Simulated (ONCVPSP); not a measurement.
# Pseudopotential generation for Fe (Z = 26): ONCV, PBE, scalar-relativistic.

- Element: iron
- Generator: ONCVPSP 4.0.1
- Type: optimised norm-conserving Vanderbilt (ONCV)
- Functional: PBE
- Relativity: scalar-relativistic
- Frozen core: [Ne]
- Valence charge: 16
- Reference configuration: 3s2 3p6 3d6 4s2
- Partial waves: 3s+4s: rc 1.40 bohr, ncon 3, nbas 6, qcut 7.9 1/bohr, 2 projectors; 3p: rc 1.00 bohr, ncon 4, nbas 7, qcut 10.7 1/bohr, 2 projectors, debl 2.5 Ha; 3d: rc 1.85 bohr, ncon 4, nbas 9, qcut 8.9 1/bohr, 2 projectors, debl 2.7 Ha
- Local potential: polynomial inside 0.90 bohr (lpopt 5, dvloc0 4 Ha)
- Core correction: Teter function, fcfact 5.5, rcfact 1.5

All-electron outer shells of the reference configuration (PBE, scalar-relativistic, ld1.x):

```json
{"shell": "2p", "level (eV)": "-698.45", "outermost node (bohr)": "–", "outermost maximum (bohr)": "0.18"}
{"shell": "3s", "level (eV)": "-94.02", "outermost node (bohr)": "0.33", "outermost maximum (bohr)": "0.70"}
{"shell": "3p", "level (eV)": "-60.04", "outermost node (bohr)": "0.30", "outermost maximum (bohr)": "0.72"}
{"shell": "3d", "level (eV)": "-7.50", "outermost node (bohr)": "–", "outermost maximum (bohr)": "0.71"}
{"shell": "4s", "level (eV)": "-5.29", "outermost node (bohr)": "1.00", "outermost maximum (bohr)": "2.41"}
```

Calculated quality:

```
Cutoffs needed             : 31 Ha and 48 Ha (the cutoffs (Ha) at which the residual kinetic energy of the hardest occupied pseudo-wave falls to 1 and 0.1 mHa per electron)
Ghost test                 : no bound ghost flagged; no localised positive-energy state flagged
Largest excitation error   : +101 meV (all-electron minus pseudo) for 3s2 3p6 3d7 4s0, out of 4 test configurations
rms error of d²Exc/dni dnj : 3.40 mHa without and 2.48 mHa with the model core
```

Generation and tests took about 4.9 s on one core of a shared server CPU.
